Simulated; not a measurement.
An input meant for CrCl tetrapyrazinoporphyrazine (C24H8ClCrN16) (charge 0, sextet).

```yaml
crystal:
  periodic: [false, false, false]
  atoms:
    - {symbol: C, position_ang: [0.696208, 6.396482, -0.066852]}
    - {symbol: C, position_ang: [-0.720336, 6.394078, -0.065919]}
    - {symbol: N, position_ang: [-1.449346, 5.277986, -0.061847]}
    - {symbol: C, position_ang: [-0.712635, 4.166823, -0.052051]}
    - {symbol: C, position_ang: [1.729027, 5.332883, -0.063561]}
    - {symbol: N, position_ang: [1.429027, 5.282883, -0.063561]}
    - {symbol: C, position_ang: [1.121488, 2.772569, -0.042584]}
    - {symbol: N, position_ang: [2.381961, 2.391762, -0.038647]}
    - {symbol: C, position_ang: [2.767094, 1.132667, -0.041509]}
    - {symbol: N, position_ang: [1.972379, 0.003878, -0.044857]}
    - {symbol: C, position_ang: [2.771018, -1.122123, -0.042034]}
    - {symbol: N, position_ang: [2.390236, -2.382624, -0.039639]}
    - {symbol: C, position_ang: [1.131074, -2.767495, -0.043401]}
    - {symbol: N, position_ang: [0.002303, -1.972711, -0.044847]}
    - {symbol: C, position_ang: [-1.123715, -2.771354, -0.042008]}
    - {symbol: N, position_ang: [-2.384092, -2.390487, -0.036817]}
    - {symbol: C, position_ang: [-2.769222, -1.131320, -0.039177]}
    - {symbol: N, position_ang: [-1.974497, -0.002558, -0.043014]}
    - {symbol: C, position_ang: [-2.773187, 1.123469, -0.039248]}
    - {symbol: N, position_ang: [-2.392551, 2.383933, -0.036797]}
    - {symbol: C, position_ang: [-1.133344, 2.768822, -0.041509]}
    - {symbol: N, position_ang: [-0.004573, 1.973970, -0.044182]}
    - {symbol: C, position_ang: [-4.169764, 0.697963, -0.046008]}
    - {symbol: N, position_ang: [-5.283343, 1.430943, -0.053428]}
    - {symbol: C, position_ang: [-6.397033, 0.698252, -0.053995]}
    - {symbol: C, position_ang: [-6.394679, -0.718289, -0.053645]}
    - {symbol: N, position_ang: [-5.278627, -1.447415, -0.052881]}
    - {symbol: C, position_ang: [-4.167401, -0.710793, -0.045809]}
    - {symbol: C, position_ang: [-0.698309, -4.168071, -0.052478]}
    - {symbol: N, position_ang: [-1.431156, -5.281705, -0.061967]}
    - {symbol: C, position_ang: [-0.698231, -6.395286, -0.065719]}
    - {symbol: C, position_ang: [0.718273, -6.392784, -0.066680]}
    - {symbol: N, position_ang: [1.447228, -5.276591, -0.063913]}
    - {symbol: C, position_ang: [0.710433, -4.165596, -0.053437]}
    - {symbol: C, position_ang: [4.167706, -0.696665, -0.049983]}
    - {symbol: N, position_ang: [5.281323, -1.429586, -0.058683]}
    - {symbol: C, position_ang: [6.394945, -0.696743, -0.060356]}
    - {symbol: C, position_ang: [6.392461, 0.719801, -0.060037]}
    - {symbol: N, position_ang: [5.276348, 1.448853, -0.057960]}
    - {symbol: C, position_ang: [4.165225, 0.712097, -0.049609]}
    - {symbol: H, position_ang: [1.237391, 7.350508, -0.072302]}
    - {symbol: H, position_ang: [-1.264809, 7.346238, -0.070518]}
    - {symbol: H, position_ang: [-7.351006, 1.239547, -0.056587]}
    - {symbol: H, position_ang: [-7.346927, -1.262621, -0.055838]}
    - {symbol: H, position_ang: [-1.239343, -7.349367, -0.069971]}
    - {symbol: H, position_ang: [1.262788, -7.344917, -0.071685]}
    - {symbol: H, position_ang: [7.348988, -1.237923, -0.064041]}
    - {symbol: H, position_ang: [7.344667, 1.264190, -0.063554]}
    - {symbol: Cr, position_ang: [-0.000951, 0.000597, 0.204906]}
    - {symbol: Cl, position_ang: [0.000301, 0.000078, 2.397192]}
basis:
  gaussian: {orbitals: 6-31G, fitting: {mean_field: def2-universal-jkfit}}
magnetization: {spin_polarized: true, initial_magnetization: 5}
hamiltonian: {xc: {name: wB97X}}
scf: {lower_state_search: off}
```

```sh
$ dft run in.yaml --threads 2 --pin off --events-out ev --progress --plain --max-ram 22528MiB --backend cuda --devices 0, --max-vram 18GiB
```

Output, abridged:

```
Functional definition: wB97X
3568 factors; integrals over basis functions are off by at most 3.5e-2 eV
3568 factors; integrals over basis functions are off by at most 3.4e-7 eV
mean field evaluation 1: about -89232.9237 eV, gradient 7.6e1 eV
mean field evaluation 2: about -88977.6679 eV, gradient 2.8e2 eV
mean field evaluation 4: about -89257.1484 eV, gradient 3.0e1 eV
mean field evaluation 8: about -89261.2324 eV, gradient 1.1e0 eV
mean field evaluation 16: about -89261.4571 eV, gradient 1.6e-1 eV
mean field evaluation 32: about -89261.4651 eV, gradient 6.9e-3 eV
mean field evaluation 64: about -89261.4651 eV, gradient 2.1e-5 eV
mean field -89261.46507808 eV, -3280.2983380252 hartree, gradient 9.2e-6 eV, S^2 9.449950; 0 other end points of the search recorded, 0 dependent functions left out
reference -89261.46500611 eV, -3280.2983353806 hartree; 155, 150 occupied and 263, 268 virtual orbitals, 3568 factors
Total energy: -89261.46500611 eV, -3280.2983353806 hartree
Checks for a lower state left out: stability, starts, cluster_reference, orbital_swaps, neighbouring_geometries, increment
```

What is wrong with this run?

One atom was put on top of another. Self-consistency was reached. The result belongs to that input, not to the species as meant. The charge 0 sextet is spin-contaminated (final ⟨S²⟩ up to 9.45, 8.75 for a pure state).

The calculation behind this (50 atoms in its input) took 28 s on one NVIDIA H100 GPU, with 2 threads of AMD EPYC 7R13. The host and GPU were shared, so the time is rough. The program was a development build.
